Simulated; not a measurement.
The numbers below are computed, except where a source is named.
Po LXIX, configuration [Ne] 3s2 3p4. Level of theory: scalar-relativistic Kohn-Sham, AM05, spin-unpolarised, spherical densities, finite nucleus; Fermi nuclear charge, rms radius 5.5628 fm (a radial shooting solver on a logarithmic mesh with Libxc functionals).

Local quantities along the radius. ELF = 1/(1 + alpha^2) is the electron localisation function; alpha = (tau - tau_W)/tau_unif compares the Pauli kinetic energy density with that of the uniform gas; r v_xc is r times the local exchange-correlation potential (hartree bohr); s = |grad rho|/(2 (3 pi^2)^(1/3) rho^(4/3)) is the reduced gradient; -r V(r) is the screened charge that the Kohn-Sham potential presents (atomic units). tau is taken from the large components.

| r (bohr) | ELF | alpha | r v_xc | s | -r V(r) |
|---|---|---|---|---|---|
| 0.0005973 | 1.000 | 0.01827 | -0.08205 | 1.215 | 83.82 |
| 0.0007413 | 1.000 | 0.01902 | -0.09113 | 1.072 | 83.76 |
| 0.00092 | 1.000 | 0.02005 | -0.1035 | 0.9538 | 83.69 |
| 0.001133 | 1.000 | 0.02141 | -0.1188 | 0.8609 | 83.62 |
| 0.001406 | 0.999 | 0.02331 | -0.1385 | 0.7833 | 83.52 |
| 0.001745 | 0.999 | 0.02594 | -0.1620 | 0.7226 | 83.40 |
| 0.002165 | 0.999 | 0.02960 | -0.1894 | 0.6770 | 83.25 |
| 0.002688 | 0.999 | 0.03483 | -0.2208 | 0.6449 | 83.06 |
| 0.003336 | 0.998 | 0.04250 | -0.2559 | 0.6255 | 82.84 |
| 0.004107 | 0.997 | 0.05362 | -0.2927 | 0.6184 | 82.57 |
| 0.005097 | 0.995 | 0.07178 | -0.3331 | 0.6230 | 82.24 |
| 0.006326 | 0.990 | 0.1020 | -0.3743 | 0.6399 | 81.85 |
| 0.007851 | 0.976 | 0.1552 | -0.4139 | 0.6688 | 81.38 |
| 0.009744 | 0.939 | 0.2538 | -0.4490 | 0.7067 | 80.84 |
| 0.01209 | 0.837 | 0.4409 | -0.4766 | 0.7422 | 80.20 |
| 0.01489 | 0.634 | 0.7595 | -0.4952 | 0.7463 | 79.50 |
| 0.01848 | 0.408 | 1.204 | -0.5126 | 0.6699 | 78.68 |
| 0.02293 | 0.328 | 1.432 | -0.5517 | 0.4977 | 77.77 |
| 0.02846 | 0.426 | 1.160 | -0.6261 | 0.3393 | 76.79 |
| 0.03533 | 0.641 | 0.7486 | -0.7133 | 0.3059 | 75.75 |
| 0.04384 | 0.795 | 0.5078 | -0.7950 | 0.3849 | 74.66 |
| 0.05398 | 0.831 | 0.4515 | -0.8417 | 0.5317 | 73.62 |
| 0.067 | 0.706 | 0.6450 | -0.8248 | 0.7371 | 72.57 |
| 0.08315 | 0.301 | 1.524 | -0.7382 | 0.8540 | 71.57 |
| 0.1032 | 0.166 | 2.238 | -0.7064 | 0.5314 | 70.69 |
| 0.1281 | 0.497 | 1.007 | -0.8139 | 0.3366 | 70.02 |
| 0.1577 | 0.826 | 0.4590 | -0.8859 | 0.5661 | 69.49 |
| 0.1957 | 0.861 | 0.4025 | -0.8163 | 1.059 | 69.03 |
| 0.2429 | 0.713 | 0.6347 | -0.5853 | 2.051 | 68.64 |
| 0.3015 | 0.275 | 1.624 | -0.3739 | 4.520 | 68.38 |
| 0.3741 | 0.020 | 6.936 | -0.2417 | 12.22 | 68.24 |
| 0.4643 | 0.000 | 54.01 | -0.1555 | 43.36 | 68.16 |

On this mesh the ELF has minima near r = 0.023, 0.10 bohr, which separate the shells, and maxima near 0.054 (0.83), 0.18 (0.87).

Self-consistent cycle (total energy in hartree, residual of the potential): 1: -16615.43846, 1e+02; 2: -16628.10090, 9e+01; 3: -16635.48903, 5e-01; 4: -16635.58280, 2e-01; 5: -16635.56960, 7e-03; 6: -16635.56997, 2e-05; 7: -16635.56997, 1e-05; 8: -16635.56997, 5e-06; 9: -16635.56997, 2e-06; 10: -16635.56997, 1e-06; 11: -16635.56997, 5e-07; 12: -16635.56997, 1e-09.

Timing: the calculation behind this took 0.06 s of wall time on one thread (processor not recorded).
